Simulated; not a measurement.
Species: the holmium ion Ho3+. Configuration: [Kr] 4d10 4f10 5s1 5p6 5d1 (not the ground configuration).

All-electron calculation, scalar-relativistic Kohn-Sham, XLYP, spin-unpolarised, spherical densities, point nucleus. Program: a radial shooting solver on a logarithmic mesh with Libxc functionals.

Energy parts (hartree):
| part | energy |
|---|---|
| total | -12614.3468 |
| kinetic | 13644.5303 |
| electron-nucleus | -30828.6480 |
| Hartree | 4840.4154 |
| exchange-correlation | -270.6445 |

Orbitals (lengths in bohr, moments of r in powers of bohr; r(90%) holds 90 % of the orbital's charge):
| orbital | occ. | eigenvalue (hartree) | r(90%) | <r^4> | <r> |
|---|---|---|---|---|---|
| 1s | 2 | -2041.372 | 0.0376 | 9.245e-07 | 0.02073 |
| 2s | 2 | -342.5903 | 0.136 | 0.0001446 | 0.08808 |
| 2p | 6 | -303.6431 | 0.127 | 0.0001094 | 0.07806 |
| 3s | 2 | -77.58285 | 0.337 | 0.005494 | 0.2299 |
| 3p | 6 | -65.68470 | 0.342 | 0.005792 | 0.2289 |
| 3d | 10 | -50.59410 | 0.323 | 0.004562 | 0.2079 |
| 4s | 2 | -16.41870 | 0.745 | 0.1338 | 0.5184 |
| 4p | 6 | -12.50026 | 0.799 | 0.1763 | 0.5494 |
| 4d | 10 | -7.20814 | 0.893 | 0.2735 | 0.5945 |
| 5s | 1 | -3.05873 | 1.78 | 4.382 | 1.240 |
| 5p | 6 | -2.09945 | 2.09 | 8.279 | 1.437 |
| 4f | 10 | -1.42978 | 1.31 | 1.527 | 0.7737 |
| 5d | 1 | -0.98139 | 3.11 | 39.09 | 2.056 |

The highest occupied level is 5d at -26.705 eV. The density falls to 0.001 e/bohr^3 at r = 3.43 bohr. Summed over all electrons, <r^2> = 36.14 bohr^2, which gives a Langevin (diamagnetic) susceptibility term of -28.6 x 10^-6 cm^3/mol.

The calculation behind this needed 0.2 s of wall time on one thread (processor not recorded).
